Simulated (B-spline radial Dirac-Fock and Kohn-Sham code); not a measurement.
In the model described below, an M3 (3p3/2) vacancy in berkelium as Bk⁺, [Rn] 5f9 7s1, lives for 0.057 fs, which corresponds to a natural width of 11.6 eV. Out of 1000 such holes, about 17 decay by emitting a photon, 748 by a Coster-Kronig transition that moves the hole within the M shell, and the rest by ordinary Auger emission. The strongest X-ray line is Mγ (M3-N5) at 4082.1 eV, with 54 % of the radiative rate. The strongest electron group is M3-M5N7 near 303 eV, with 30 % of the non-radiative rate. The Coster-Kronig yields by final subshell (the deeper hole where both stay in the shell) are M4 0.054, M5 0.694. Independent-particle models tend to overestimate Coster-Kronig rates.

Input of the calculation (task.json; shells as n, l, electrons):

```json
{"items": [{
  "Z": 97,
  "q": 1,
  "cfg": [[1, 0, 2], [2, 0, 2], [2, 1, 6], [3, 0, 2], [3, 1, 6], [3, 2, 10], [4, 0, 2], [4, 1, 6], [4, 2, 10], [4, 3, 14], [5, 0, 2], [5, 1, 6], [5, 2, 10], [5, 3, 9], [6, 0, 2], [6, 1, 6], [7, 0, 1]],
  "A": 247,
  "rrms": 5.8153,
  "do": ["binding", "quiet", "decay"],
  "holes": ["K", "L1", "L2", "L3", "M1", "M2", "M3", "M4", "M5", "N1", "N2", "N3", "N4", "N5", "N6", "N7"]
}]}
```

Run with: `python xray_run.py task.json out`

Calculated with a B-spline atomic structure program, using independent-particle rates on relativistic LDA orbitals of the hole state (multipoles up to L = 3, Coulomb Auger matrix elements, transition energies from Dirac-Fock).
